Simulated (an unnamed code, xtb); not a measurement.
PBE against B3LYP (VWN5) for CH4Cl2Si (SMILES C[SiH](Cl)Cl), multiplicity 1. Each level is taken at its own relaxed geometries (xtb for GFN2-xTB; the unnamed code for the rest; where no basis is named, def2-TZVP; correlated levels with the program's default frozen cores; DFT functionals carry a dispersion term only where D3 is named).

The structure compared is the lowest at B3LYP (VWN5) among those that both levels reach and that pass the checks made (modes over 15 cm⁻¹, clear bonding, no singlet with degenerate open orbitals and, where defined, T1 under 0.022 for singlets or 0.03 for open shells and <S²> within 0.1 of the pure value). Its geometry at B3LYP (VWN5):

```xyz
8

C     -1.0009    -0.2233    -0.1523
Si     0.8197     0.0768     0.0427
Cl     1.2973     1.9701    -0.6264
Cl     1.3517    -0.0858     2.0304
H     -1.2851    -0.1397    -1.2037
H     -1.2564    -1.2254     0.1993
H     -1.5782     0.5032     0.4217
H      1.6517    -0.8760    -0.7117
```
Charge 0, spin multiplicity 1.

```csv
quantity,GFN2-xTB,PBE,B3LYP (VWN5),MP2,PBE − B3LYP (VWN5)
Cs saddle (mode on H atoms) above the Cs minimum (kcal/mol),0.7,1.4,1.5,1.8,-0.1
mean Cl–Si bond (Å),2.021,2.066,2.064,2.049,+0.002
mean C–H bond (Å),1.087,1.099,1.092,1.092,+0.007
mean C–Si bond (Å),1.897,1.860,1.855,1.848,+0.005
mean Si–H bond (Å),1.457,1.488,1.473,1.470,+0.015
highest mode (cm⁻¹),3049,3070,3116,3174,-46
harmonic zero-point energy (kcal/mol),30.00,29.89,30.71,31.23,-0.82
```

Energy differences are electronic, without zero-point terms. The ab initio and DFT runs are restricted. MP2 started from a stationary point reached with B3LYP (VWN5)/def2-TZVP. Only some starts were tried; other isomers or loose complexes may lie lower. Modes are matched by rank, not by symmetry. 

B3LYP (VWN5) is itself an approximate functional, so these are differences between two approximations. Differences are taken before rounding.
Bonds are judged by distance (1.2 times the sum of covalent radii, 1.32 for bridging hydrogen, 1.5 where pieces are held stiffly; atoms across a flat four-ring of two O, N, S or halogen bridges, and doubly bridged s-block atoms, are not joined).
